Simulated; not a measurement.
`C[CH2][Al]([OH])[Cl]` + `[OH][Ti]([F])([F])[F]` → `CC[O][Ti]([F])([F])[F]` + `[OH][AlH][Cl]`  (substitution at a C–Al bond)

Computed with an electronic-structure code on PBE0-D4/def2-TZVP structures; ΔE is electronic, products minus reactants. CCSD(T)/CBS is the MP2 limit (def2-TZVPP, def2-QZVPP) plus CCSD(T) − MP2 in def2-TZVPP, frozen cores. This one scheme is used for every species. For Ti outer-core shells are correlated without core-valence functions, which leaves a few kJ/mol of doubt a bond. Scalar relativity is left out up to krypton. Each species was taken in one conformer, which may not be the lowest.

| species | CCSD(T)/CBS(def2) energy (Eh) |
| --- | --- |
| `C[CH2][Al]([OH])[Cl]` | -856.82954 |
| `[OH][Ti]([F])([F])[F]` | -1224.33935 |
| `CC[O][Ti]([F])([F])[F]` | -1302.85310 |
| `[OH][AlH][Cl]` | -778.29577 |

(1) Work out ΔE.

Largest T1 diagnostic among the species: 0.023, so the coupled-cluster value is less sure than usual.

Answers

(1) ΔE = (-1302.85310) + (-778.29577) − (-856.82954) − (-1224.33935) = 0.02002 Eh = +52.6 kJ/mol.

In def2-TZVPP, CCSD(T) changes the Hartree–Fock value by +10.9 kJ/mol (the triples alone add −1.3 kJ/mol) and MP2 changes it by +15.6 kJ/mol. Leaving LDA and LC-ωPBE aside and taking each functional with its dispersion term where it has one, the values, not all of them listed here, spread over 13.8 kJ/mol, from B97M-V to ωB97M-V. LDA lies −3.4 kJ/mol from PBE without D4. At CCSD(T), def2-SVP lies −25.8 kJ/mol from the extrapolated value and def2-TZVPP −4.0 kJ/mol.

Wall-clock times of runs on species here (5 to 12 atoms): PBE0-D4/def2-TZVPP single point (4 runs), 0.9 to 3 s each on 2 to 4 threads, plus one NVIDIA H100 GPU for one of the runs; CCSD(T)/def2-QZVPP single point, 3.2 min on 2 threads. They ran on AMD EPYC 7R13 or Arm Neoverse V2 (where recorded). Some hosts and some GPUs were shared with other jobs. The program was a development build.
